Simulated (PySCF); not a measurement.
Al(H)2(Cl)(OH2) (AlClH₄O), SMILES O.[AlH2][Cl] (of its parts, which are bonded in the computed structure), neutral, multiplicity 1.

Geometry: PBE-D3(BJ)/def2-TZVP.

Level of theory: r2SCAN/def2-TZVPD (PySCF).

Gas-phase values at a fixed geometry.

Computed frontier levels, gap, dipole moment and polarisability:
```json
{
 "highest_occupied_level": "-6.94 eV",
 "lowest_empty_level": "-1.17 eV",
 "orbital_gap": "5.77 eV",
 "dipole_moment": "4.17 D",
 "quadrupole, principal values (traceless, Buckingham form, about the centre of nuclear charge)": "-7.75, -3.73, 11.48 D·Å",
 "mean_static_polarisability": "52.4 bohr³ (7.76 Å³)",
 "polarisability_principal_values": "48.6, 51.1, 57.4 bohr³"
}
```
